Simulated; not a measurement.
All-electron atom: No0.5+ in [He] 2s(up 1, down 0.5) 2p6 3s2 3p6 3d10 4s2 4p6 4d10 4f14 5s2 5p6 5d10 5f14 6s2 6p6 7s2 (fractional occupations, a model configuration).

Method: scalar-relativistic Kohn-Sham, r2SCAN, spin-polarised, spherical densities, finite nucleus; meta-GGA in the generalised Kohn-Sham scheme; Fermi nuclear charge, rms radius 5.9 fm (estimated from 0.836 A^(1/3) + 0.57 fm); computed with a radial shooting solver on a logarithmic mesh with Libxc functionals.

Energy parts (eV):
| part | energy |
|---|---|
| total | -979823.10 |
| kinetic | 1208014.47 |
| electron-nucleus | -2533117.65 |
| Hartree | 360590.41 |
| exchange-correlation | -15310.34 |

Orbitals (lengths in bohr, moments of r in powers of bohr; <r^-3> diverges for s and p1/2):
\begin{tabular}{lrrrrrr}
orbital & occ. & eigenvalue (eV) & <1/r> & <r^4> & <r^-3> & <r^2> \\ \hline
1s up & 1 & -150376.8 & 149.9 & 1.105e-07 & - & 0.0001926 \\
1s down & 1 & -150362.0 & 149.9 & 1.105e-07 & - & 0.0001926 \\
2s up & 1 & -29466.62 & 35.48 & 0.00001422 & - & 0.002828 \\
2s down & 0.5 & -29439.47 & 35.47 & 0.00001424 & - & 0.002829 \\
2p up & 3 & -23491.21 & 27.68 & 0.00001460 & 75110 & 0.002694 \\
2p down & 3 & -23470.28 & 27.68 & 0.00001462 & 75130 & 0.002695 \\
3s up & 1 & -7716.778 & 12.95 & 0.0004966 & - & 0.01811 \\
3s down & 1 & -7714.560 & 12.95 & 0.0004969 & - & 0.01811 \\
3p up & 3 & -6087.551 & 10.80 & 0.0006481 & 19120 & 0.02034 \\
3p down & 3 & -6086.478 & 10.80 & 0.0006483 & 19130 & 0.02034 \\
3d up & 5 & -4899.633 & 9.885 & 0.0005067 & 1914 & 0.01708 \\
3d down & 5 & -4896.102 & 9.878 & 0.0005078 & 1910 & 0.01710 \\
4s up & 1 & -2094.554 & 5.679 & 0.009485 & - & 0.08161 \\
4s down & 1 & -2093.945 & 5.678 & 0.009491 & - & 0.08164 \\
4p up & 3 & -1562.174 & 4.849 & 0.01394 & 5327 & 0.09809 \\
4p down & 3 & -1561.902 & 4.848 & 0.01394 & 5327 & 0.09811 \\
4d up & 5 & -1104.375 & 4.372 & 0.01697 & 496.3 & 0.1056 \\
4d down & 5 & -1103.380 & 4.369 & 0.01700 & 495.2 & 0.1057 \\
4f up & 7 & -644.8355 & 4.030 & 0.01676 & 115.4 & 0.09877 \\
4f down & 7 & -644.8168 & 4.029 & 0.01676 & 115.4 & 0.09877 \\
5s up & 1 & -489.8341 & 2.628 & 0.1528 & - & 0.3312 \\
5s down & 1 & -489.6554 & 2.628 & 0.1529 & - & 0.3313 \\
5p up & 3 & -318.6999 & 2.225 & 0.2606 & 1382 & 0.4285 \\
5p down & 3 & -318.6212 & 2.225 & 0.2607 & 1382 & 0.4286 \\
5d up & 5 & -159.2702 & 1.880 & 0.4910 & 109.6 & 0.5716 \\
5d down & 5 & -159.0458 & 1.879 & 0.4921 & 109.3 & 0.5723 \\
5f up & 7 & -12.9898 & 1.320 & 3.646 & 14.07 & 1.268 \\
5f down & 7 & -12.9889 & 1.320 & 3.647 & 14.06 & 1.268 \\
6s up & 1 & -71.6360 & 1.112 & 3.755 & - & 1.609 \\
6s down & 1 & -71.6052 & 1.111 & 3.758 & - & 1.610 \\
6p up & 3 & -32.2765 & 0.8431 & 10.95 & 202.8 & 2.661 \\
6p down & 3 & -32.2671 & 0.8430 & 10.96 & 202.8 & 2.661 \\
7s up & 1 & -7.6122 & 0.3570 & 285.7 & - & 13.65 \\
7s down & 1 & -7.6096 & 0.3570 & 286.0 & - & 13.66 \\
\end{tabular}

The highest occupied level is 7s down at -7.610 eV. The electron density at the nucleus is 1.582e+07 e/bohr^3 (large components only). Summed over all electrons, <r^2> = 76.75 bohr^2, which gives a Langevin (diamagnetic) susceptibility term of -60.8 x 10^-6 cm^3/mol. The density falls to 0.001 e/bohr^3 at r = 4.79 bohr.

The calculation behind this needed 0.32 s of wall time on one thread (processor not recorded).
